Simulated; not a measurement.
Reaction (formal exchange of groups at a Ga–O bond): `[OH][GaH][S][SiH3]` + `COC(F)(F)[SiH3]` → `[SiH3][S][GaH][SiH3]` + `COC(O)(F)F`

Program: an electronic-structure code. Geometries: PBE0-D4/def2-TZVP. ΔE: electronic, gas phase. CBS: MP2 limit from def2 TZ/QZ plus the TZ coupled-cluster correction, frozen cores. Functionals use def2-TZVPP. B3LYP here is the variant with VWN-RPA as its local correlation; programs differ in this. For Ga outer-core shells are correlated without core-valence functions, which leaves a few kJ/mol of doubt a bond. Scalar relativity is left out up to krypton. Each species was taken in one conformer, which may not be the lowest.

`[OH][GaH][S][SiH3]`:

Z-matrix (Å, degrees):
```
Si
S 1 2.148
H 1 1.485 2 104.6
H 1 1.482 2 111.6 3 118.1
H 1 1.482 2 111.6 3 -118.1
Ga 2 2.187 1 99.2 3 -179.7
O 6 1.786 2 112.2 1 -0.2
H 6 1.554 2 124.6 1 179.8
H 7 0.959 6 115.1 2 180.0
```

`COC(F)(F)[SiH3]`:

```xyz
12

C    -1.240    1.601    0.216
O    -0.839    0.254   -0.038
C     0.481   -0.005    0.053
F     1.193    0.796   -0.806
F     0.957    0.331    1.296
Si    0.820   -1.864   -0.321
H    -0.780    2.284   -0.499
H    -0.981    1.897    1.234
H    -2.321    1.613    0.094
H     2.280   -2.083   -0.207
H     0.346   -2.150   -1.695
H     0.083   -2.675    0.675
```

`[SiH3][S][GaH][SiH3]`:

Z-matrix (Å, degrees):
```
Si
S 1 2.138
H 1 1.484 2 107.1
H 1 1.485 2 111.2 3 119.3
H 1 1.485 2 111.2 3 -119.3
Ga 2 2.211 1 99.0 3 -179.9
Si 6 2.403 2 116.2 1 179.6
H 6 1.570 2 115.5 1 -0.3
H 7 1.489 6 109.9 2 120.7
H 7 1.489 6 109.9 2 -120.7
H 7 1.486 6 111.4 2 -0.1
```

`COC(O)(F)F`:

```xyz
10

C    -0.477   -1.263   -0.403
O    -0.649    0.113   -0.082
C     0.483    0.802    0.191
O     0.187    2.077    0.505
F     1.171    0.199    1.200
F     1.333    0.813   -0.851
H     0.172   -1.377   -1.274
H    -1.470   -1.639   -0.637
H    -0.063   -1.811    0.445
H    -0.688    2.087    0.907
```

| species | B3LYP energy (Eh) |
| --- | --- |
| `[OH][GaH][S][SiH3]` | -2691.00384 |
| `COC(F)(F)[SiH3]` | -644.39778 |
| `[SiH3][S][GaH][SiH3]` | -2906.43665 |
| `COC(O)(F)F` | -428.95196 |

Work out ΔE.

ΔE = (-2906.43665) + (-428.95196) − (-2691.00384) − (-644.39778) = 0.01301 Eh = +8.2 kcal/mol. CCSD(T)/CBS gives +8.9 kcal/mol.

Largest T1 diagnostic among the species: 0.014.

From r2SCAN to r2SCAN0 (25 % exact exchange), in def2-TZVPP and without D4, ΔE moves by −1.9 kcal/mol. Leaving LDA and LC-ωPBE aside and taking each functional with its dispersion term where it has one, the values, not all of them listed here, spread over 7.1 kcal/mol, from HSE06-D4 to BLYP-D4. LDA lies −2.7 kcal/mol from PBE without D4.

Wall-clock times of runs on species here (9 to 12 atoms): BLYP-D4/def2-TZVPP single point (4 runs), 1.7 to 2.7 s each; LC-wPBE/def2-TZVPP single point (4 runs), 2.3 to 3.2 s each; PBE0-D4/def2-TZVPP single point (4 runs), 2.2 to 4 s each; PBE0-D4/def2-TZVP relaxation (4 runs), 21 to 79 s each; PBE0-D4/def2-TZVP vibrational analysis (4 runs), 2.2 to 2.6 min each; CCSD(T)/def2-TZVPP single point (4 runs), 2.5 to 3.3 min each. They ran on 4 threads of various Arm Neoverse and Intel Xeon processors (where recorded). Some hosts were shared with other jobs. The program was a development build.
